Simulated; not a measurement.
Reaction (formal exchange of groups at the Sn–Cl bond): `[OH][SnH]([Cl])[Cl]` + `C=C(Cl)Br` → `[OH][SnH2][Cl]` + `Cl/C=C(/Cl)Br`

Isolated molecules relaxed with PBE0-D4/def2-TZVP; ΔE leaves out vibrations. CCSD(T)/CBS adds triple-zeta CCSD(T) − MP2 to the extrapolated MP2 energy (def2 sets, frozen cores). Functionals use def2-TZVPP. Elements past krypton have def2 core potentials. For Br, Sn outer-core shells are correlated without core-valence functions, which leaves a few kJ/mol of doubt a bond. Scalar relativity is left out up to krypton. One conformer a species, not always the lowest.

```
             level  ΔE (eV)
            PBE-D4     1.55
         revPBE-D4     1.54
          BHLYP-D4     1.74
      CAM-B3LYP-D4     1.65
            revPBE     1.59
  CCSD(T)/def2-SVP     1.65
    MP2/def2-TZVPP     1.65
SCS-MP2/def2-QZVPP     1.69
```

Question: What does CCSD(T)/CBS give? (An estimate is asked.)

Answer: the program gave: +1.70 eV. The listed levels differ from it by -0.15, -0.16, 0.04, -0.05, -0.11, -0.05, -0.05, -0.01 eV.

Largest T1 diagnostic among the species: 0.013.

At CCSD(T), def2-SVP lies −0.05 eV from the extrapolated value and def2-TZVPP −0.06 eV. Leaving LDA and LC-ωPBE aside and taking each functional with its dispersion term where it has one, the values spread over 0.21 eV, from revPBE-D4 to BHLYP-D4. LDA lies −0.13 eV from PBE without D4. In def2-TZVPP, CCSD(T) changes the Hartree–Fock value by −0.23 eV (the triples alone add −0.03 eV) and MP2 changes it by −0.23 eV.

CCSD(T)/CBS has its own doubt, a few kJ/mol and more with outer-core shells, so smaller differences from it don't rank the levels.

Wall times of runs on species here (6 atoms): revPBE-D4/def2-TZVPP single point (4 runs), 1.1 to 4.8 s each on 2 to 4 threads; CAM-B3LYP-D4/def2-TZVPP single point (4 runs), 2.1 to 6 s each on 2 to 4 threads; CCSD(T)/def2-QZVPP single point, 8.5 s on one NVIDIA H100 GPU, with 2 threads; PBE0-D4/def2-TZVP vibrational analysis (3 runs), 54 to 67 s each on 2 to 4 threads. The processor wasn't recorded. Some GPUs were shared with other jobs. The program was a development build.
